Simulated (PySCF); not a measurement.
**Dipole moment and polarisability of MnO3(OH)**

MnO3(OH) (singlet state).
Geometry (PBE0-D3(BJ)/def2-SVP, Å), atoms numbered from 1 in this order:
```xyz
6
HMnO4 angstrom
Mn     0.1999    0.3550    0.2136
O      0.0715    0.1683    1.7369
O      1.6899    0.4155   -0.1742
O     -0.4910    1.6693   -0.1979
O     -0.5274   -0.9341   -0.5660
H     -0.9429   -1.6741   -1.0124
```

Level: CAM-B3LYP/def2-SVPD (PySCF), static field, nuclei fixed, core orbitals frozen in the response. The polarisability tensor in these axes (au):

```
x   46.79  1.20  0.67
y    1.20 48.32  1.30
z    0.67  1.30 46.84
```

Q: What are the eigenvalues, a third of the trace, and Δα (Δα² = ½Σ(αi − αj)² over the three pairs)?

A: Principal values 46.08, 46.16 and 49.72 au; mean 47.32 au = 7.01 Å³ = 7.80 × 10⁻⁴⁰ C²·m²/J; Δα = 3.60 au (8 % of the mean).

Q: What is the dipole moment, and where does it point?

A: (-1.16, -2.07, -1.25) D, 2.68 D in size, pointing from the negative to the positive side. Measured along this direction, the outermost atoms are O4, O3 and O2 at the negative end and H6 at the positive end.

Q: Find the Langevin capture rate constant for NO+ (29.998 u) meeting this molecule (119.926 u), k = 2.342 × 10⁻⁹ cm³/s × √(α in Å³ / reduced mass in u).

A: The reduced mass is 24.00 u, so k = 1.27 × 10⁻⁹ cm³/s. The formula leaves out the permanent dipole, which adds to the capture rate.

Q: What depolarisation ratio follows for Rayleigh scattering of linearly polarised light, taking the static tensor?

A: ρ = 3Δα²/(45ᾱ² + 4Δα²) = 38.8/(100748 + 51.8) = 0.000385.

Q: Estimate the molar refractivity from the static electronic polarisability.

A: Lorentz–Lorenz: R = (4π/3)N_A α = 2.5225 cm³/(mol·Å³) × 7.01 Å³ = 17.7 cm³/mol, in the limit of long wavelengths.

Geometry: PBE0-D3(BJ)/def2-SVP; no solvent, vibrations or thermal averaging.

The run behind these numbers computed excited states as well. Rough CPU time on one thread of a shared machine: about 26 s.

The TDDFT CAM-B3LYP/def2-SVPD run behind this (6 atoms in its input) took 26 s (wall time) on one thread (processor not recorded).
